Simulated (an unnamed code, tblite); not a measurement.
Removing and adding an electron: CoCl(CO)4 (CoC₄ClO₄). The state is a singlet with charge 0. Geometry: r2SCAN-D4/def2-SVP. The unnamed code, gas phase; energy differences of separate SCF runs; the oxidised species was run as a doublet alone; the reduced species was run as a doublet alone.

```xyz
10

Co    0.0127   -0.0275   -0.0777
Cl    0.3483   -0.7646   -2.2076
C    -0.2444    0.5376    1.5591
O    -0.4124    0.9070    2.6299
C     0.3545    1.6111   -0.7702
O     0.5777    2.6149   -1.2694
C     1.3987   -1.1175    0.3372
O     2.2774   -1.8222    0.5322
C    -1.6427   -0.7367   -0.2728
O    -2.6697   -1.2022   -0.4607
```

The xTB rows come from tblite. HOMO above LUMO, or a gap near zero within one spin, warns that the state may not be the lowest or that an electron is smeared out.

```csv
level,−HOMO (eV),vertical IE (eV),−LUMO (eV),vertical EA (eV),HOMO–LUMO gap (eV),IE − EA (eV),remarks
GFN1-xTB,12.61,15.27,9.78,7.18,2.83,8.09,–
GFN2-xTB,11.03,13.71,8.55,6.02,2.48,7.69,–
PBE-D4/def2-SVP,6.12,–,3.82,1.04,2.30,–,HOMO above zero (-1 doublet)
PBE-D4/def2-TZVP,6.41,9.16,4.10,–,2.31,–,gap within one spin near zero (+1 doublet)
r2SCAN-D4/def2-TZVP,6.68,9.22,4.02,–,2.66,–,–
PBE0-D4/def2-SVP,7.49,–,2.38,1.26,5.12,–,HOMO above zero (-1 doublet)
PBE0-D4/def2-TZVP,7.72,9.09,2.61,–,5.11,–,–
```

   A HOMO above zero means that the electron is unbound at that level or that self-interaction error raises the level; the energy of removing that electron tells which. Raw xTB energy differences between charge states are shifted by several eV; the methods need an empirical correction for them. Sets without diffuse functions give affinities that are too small.

Cost (inputs of 10 atoms), wall time on Arm Neoverse V1: PBE0-D4/def2-SVP single point in the unnamed code (2 runs), 3.6 to 7.5 s each on 4 threads; PBE-D4/def2-TZVP single point in the unnamed code (2 runs), 4.6 to 25 s each on 4 threads; r2SCAN-D4/def2-TZVP single point in the unnamed code (2 runs), 12 to 72 s each on 4 threads. The hosts were shared, and the unnamed code was a development build.
